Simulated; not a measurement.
P, 15 electrons, occupied as [He] 2s2 2p5 3s2 3p3 3d1 (not the ground configuration).

Calculated with a radial shooting solver on a logarithmic mesh with Libxc functionals: scalar-relativistic Kohn-Sham, exchange-only LDA, spin-unpolarised, spherical densities, finite nucleus; Fermi nuclear charge, rms radius 3.1889 fm.

Energy parts (eV):
total: -9105.360
kinetic: 9146.870
electron-nucleus: -21552.112
Hartree: 3834.445
exchange: -534.563

Orbitals (lengths in bohr, moments of r in powers of bohr):
orbital  occ.  eigenvalue (eV)    <r^2>
1s          2        -2112.815  0.01452
2s          2        -197.7818   0.3089
2p          5        -150.6442   0.2732
3s          2         -20.6539    3.399
3p          3         -11.0283    4.668
4s          0          -1.8119    43.28
4p          0          -0.7538    92.90
3d          1          -0.2964    98.84

The highest occupied level is 3d at -0.296 eV. The configuration is held as typed, so some empty levels lie below it. The density falls to 0.001 e/bohr^3 at r = 4.07 bohr. The electron density at the nucleus is 2387 e/bohr^3 (large components only). Summed over all electrons, <r^2> = 121.7 bohr^2, which gives a Langevin (diamagnetic) susceptibility term of -96.4 x 10^-6 cm^3/mol.

The calculation behind this needed 0.07 s of wall time on one thread (processor not recorded).
